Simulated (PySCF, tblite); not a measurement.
Isomers of [C8H11NP]+ (charge +1). Calculated harmonic vibrations of the isolated species, GFN2-xTB (tblite), most abundant isotopes, no scaling. Against measured fundamentals such values can be off by several per cent, at times by over 20. Modes of hydrogen on phosphorus can be 10 to 20 % off. One conformer each.

Electronic energies: PBE0/pcSseg-1 single points on the GFN2-xTB geometries (PySCF, gas phase).

```csv
SMILES,"electronic energy, lowest = 0 (kJ/mol)"
C=C[P@H+](C)c1cccnc1,0.0
C=C(C)[PH2+]c1cccnc1,38.9
C1=CC[PH+](n2cccc2)C1,7.9
```

**Question.** How do GFN2-xTB zero-point energies change the relative energies?

**Answer.** 
```json
{"SMILES": "C=C[P@H+](C)c1cccnc1", "ZPE (kJ/mol)": "428.4", "of it from modes above 1550 cm⁻¹": "215.9", "electronic (kJ/mol)": "0.0", "with ZPE, lowest = 0 (kJ/mol)": "0.0", "lowest mode (cm⁻¹)": "20", "rings": "1"}
{"SMILES": "C1=CC[PH+](n2cccc2)C1", "ZPE (kJ/mol)": "435.6", "of it from modes above 1550 cm⁻¹": "217.7", "electronic (kJ/mol)": "7.9", "with ZPE, lowest = 0 (kJ/mol)": "15.0", "lowest mode (cm⁻¹)": "23", "rings": "2"}
{"SMILES": "C=C(C)[PH2+]c1cccnc1", "ZPE (kJ/mol)": "427.1", "of it from modes above 1550 cm⁻¹": "213.0", "electronic (kJ/mol)": "38.9", "with ZPE, lowest = 0 (kJ/mol)": "37.6", "lowest mode (cm⁻¹)": "10", "rings": "1"}
```

The zero-point energies span 8.5 kJ/mol, from `C=C(C)[PH2+]c1cccnc1` to `C1=CC[PH+](n2cccc2)C1`. The order is unchanged.

**Question.** And how do the electronic energies of GFN2-xTB itself compare?

**Answer.** `C=C[P@H+](C)c1cccnc1` 88.2; `C1=CC[PH+](n2cccc2)C1` 0.0; `C=C(C)[PH2+]c1cccnc1` 101.1 kJ/mol, lowest = 0. Against the energies above, taken from the same isomer `C=C[P@H+](C)c1cccnc1`, the largest difference is 96.1 kJ/mol.

Timing: 3 of the runs behind this (PBE0/pcSseg-1 NMR shielding; inputs of 21 atoms) took 2.2 to 2.5 min of wall time each, on one thread (processor not recorded).
